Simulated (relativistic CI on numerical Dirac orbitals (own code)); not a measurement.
**Ra66+: q coefficients and field-shift factors**

These numbers are calculated, not measured: Dirac-Coulomb-Breit CI, KLI orbitals optimised for each configuration, derivatives by finite differences, unscaled Slater integrals, QED left out (own radial code, finite nucleus).

Configurations in the expansion (outside the closed core [Ne] 3s2): 3p6 3d4, 3p5 3d5, 3p4 3d6, 3p6 3d3 4p, 3p6 3d2 4s2, 3p6 3d2 4s 4p. Levels of other configurations are missing.

With x = (α/α₀)² − 1 an excitation energy changes as ω = ω₀ + qx; K = 2q/ω₀ is the relative enhancement. Terms are leading LS components, so labels can repeat. The field-shift factor is F = δν/δ⟨r²⟩ for the transition from the lowest level.

Lowest level 3p6 3d4 3P_0.

```tsv
Level	ω₀ (cm⁻¹)	q (cm⁻¹)	K	F (GHz/fm²)
3p6 3d4 5D_1	1238590	1.363e+06	2.2	72.8
3p6 3d4 3F_4	1353129	1.337e+06	1.98	73.8
3p6 3d4 5D_2	1402337	1.368e+06	1.95	75
3p6 3d4 3F_3	1433875	1.362e+06	1.9	75.4
3p6 3d4 5D_2	2559749	2.712e+06	2.12	146
3p6 3d4 5D_0	2566608	2.729e+06	2.13	147
3p6 3d4 3H_4	2589454	2.708e+06	2.09	147
3p6 3d4 5D_3	2615826	2.72e+06	2.08	147
3p6 3d4 3H_5	2640602	2.69e+06	2.04	147
3p6 3d4 1I_6	2664561	2.673e+06	2.01	147
3p6 3d4 3D_1	2713027	2.731e+06	2.01	149
3p6 3d4 3F_3	2729636	2.702e+06	1.98	148
3p6 3d4 3G_4	2736984	2.7e+06	1.97	148
```

At this charge energies of transitions that change n are usually good to better than 1 %, and those within a shell (Δn = 0) to a few per cent.
